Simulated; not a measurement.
The input:
Input:
```yaml
crystal:
  periodic: [false, false, false]
  atoms:
    - {symbol: O, position_ang: [1.38853713, -0.51590583, 0.01051031]}
    - {symbol: B, position_ang: [0.20908749, -0.07768568, 0.00158265]}
    - {symbol: O, position_ang: [-1.00172711, -0.92452147, -0.01805196]}
    - {symbol: O, position_ang: [-0.15521681, 1.35437970, 0.00929466]}
    - {symbol: H, position_ang: [-1.79094674, -0.38149600, -0.00178848]}
    - {symbol: H, position_ang: [-1.10723642, 1.45830523, -0.02014885]}
basis:
  gaussian:
    orbitals: 6-31G__.json
total_charge: -1
magnetization: {spin_polarized: false}
correlation: {method: mp2}
```
The basis file holds 6-31G** in the JSON format of the Basis Set Exchange.

**Question.** Predict the number of basis functions from MP2/6-31G** in the program.

**Answer.** 70

**Question.** What is the computed MP2 correlation energy (MP2/6-31G**)?

**Answer.** -0.6335 Eh

**Question.** Give the total energy at the level MP2/6-31G**.

**Answer.** -251.1979 Eh

A gas-phase anion may not be bound at this level; its values then depend on the basis.
